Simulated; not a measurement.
Ideal-gas functions of CH$_{4}$InO, SMILES `C[O][InH]` radical at 298.15 K and 1 bar, from a frequency run at PBE0-D4/def2-TZVP.

Molar mass 146.86 g/mol, point group Cs (symmetry number 1), electronic degeneracy 2, moments of inertia 13.615, 159.877, 170.325 u Å². Harmonic wavenumbers (cm⁻¹, unscaled): 91, 168, 178, 413, 511, 1103, 1161, 1191, 1472, 1483, 1495, 1540, 2957, 3020, 3043.

Use S(trans) = R[1.5 ln M + 2.5 ln T − 1.1517]; rotational temperatures θ = 24.2544 K / I; S(rot) = R[ln(√π/σ · √(T³/θAθBθC)) + 1.5]; for each mode x = 1.438777 ν̃/T, S = R[x/(eˣ − 1) − ln(1 − e⁻ˣ)] and H = RT x/(eˣ − 1); 1 cm⁻¹ = 0.0119627 kJ/mol; R = 8.31446 J/(mol·K).

Question: By hand: the entropy, in J/(mol·K).

Answer: Translation 171.1. Rotation: θ = 1.7814, 0.1517, 0.1424 K, giving 101.8. Vibration, mode by mode: 15.22, 10.28, 9.83, 3.83, 2.64, 0.26, 0.20, 0.18, 0.06, 0.05, 0.05, 0.04, 0.00, 0.00, 0.00, in all 42.7. Electronic 5.8. Sum 321.4 J/(mol·K).

Question: By hand: H − E and G − E in kJ/mol, counted from the electronic energy.

Answer: Zero-point energy ½ × 19826 × 0.0119627 = 118.6; thermal vibration 6.7; translation, rotation and pV give 4 RT = 9.9. H − E = 135.2 kJ/mol, and G − E = 135.2 − 298.15 × 321.4/1000 = 39.4 kJ/mol.

Vibration gives 13 % of the entropy, 15.2 J/(mol·K) of it from the mode under 150 cm⁻¹: soft modes count most, and the harmonic formula is weakest for them.

Wall times of runs on this molecule (7 atoms): PBE0-D4/def2-TZVP relaxation, 27 s; PBE0-D4/def2-TZVP vibrational analysis, 73 s. They ran on 4 threads (processor not recorded). The program was a development build.
